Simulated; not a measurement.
The same ligand exchange along the group F, Cl, Br.

Isolated molecules relaxed with PBE0-D4/def2-TZVP; ΔE leaves out vibrations. CCSD(T)/CBS is the MP2 limit (def2-TZVPP, def2-QZVPP) plus CCSD(T) − MP2 in def2-TZVPP, frozen cores. This one scheme is used for every species. DFT in def2-TZVPP. B3LYP here is the variant with VWN-RPA as its local correlation; programs differ in this. For Br outer-core shells are correlated without core-valence functions, which leaves a few kJ/mol of doubt a bond. Scalar relativity is left out up to krypton. One conformer a species, not always the lowest.

| reaction | HF/CBS(def2) (kJ/mol) | B3LYP-D4 (kJ/mol) | PBE0-D4 (kJ/mol) | CCSD(T)/CBS(def2) (kJ/mol) |
| --- | --- | --- | --- | --- |
| `FB(S)S` + CH₃OH → `COB(F)S` + H₂S | -90 | -73 | -65 | -71 |
| `SB(S)Cl` + CH₃OH → `COB(S)Cl` + H₂S | -80 | -67 | -57 | -63 |
| `SB(S)Br` + CH₃OH → `COB(S)Br` + H₂S | -75 | -63 | -54 | -60 |

Largest T1 diagnostic: 0.013, for `FB(S)S`.

Wall-clock times of runs on species here: PBE0-D4/def2-TZVP vibrational analysis (6 runs), 2.9 s to 3 min each. They ran on 2 to 4 threads of Arm Neoverse V1 (where recorded). Some shared hosts; development build.
